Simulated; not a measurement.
Task: Coulomb parameter of the 4d shell of the cadmium ion Cd2+ in the model configuration [Kr] 4d9 5s1, as a second difference U = [E(n + 0.5) + E(n - 0.5) - 2 E(n)] / (0.5)^2 with all orbitals relaxed. "Bare": the charge of the atom changes with n. "Screened": the 5s shell takes up the change at fixed total charge, which measures U(4d,4d) + U(5s,5s) - 2 U(4d,5s). Method: scalar-relativistic Kohn-Sham, SCAN, spin-unpolarised, spherical densities, finite nucleus; meta-GGA in the generalised Kohn-Sham scheme; Fermi nuclear charge, rms radius 4.6087 fm; computed with a radial shooting solver on a logarithmic mesh with Libxc functionals. Estimate both.

Result: U(bare) = 15.030 eV, U(screened by 5s) = 2.058 eV, against the Slater integral F0(4d,4d) = 20.362 eV with frozen orbitals.

Cost: 5 timed runs behind this needed 0.14 to 0.15 s of wall time each (median 0.14 s), on one thread (processor not recorded).
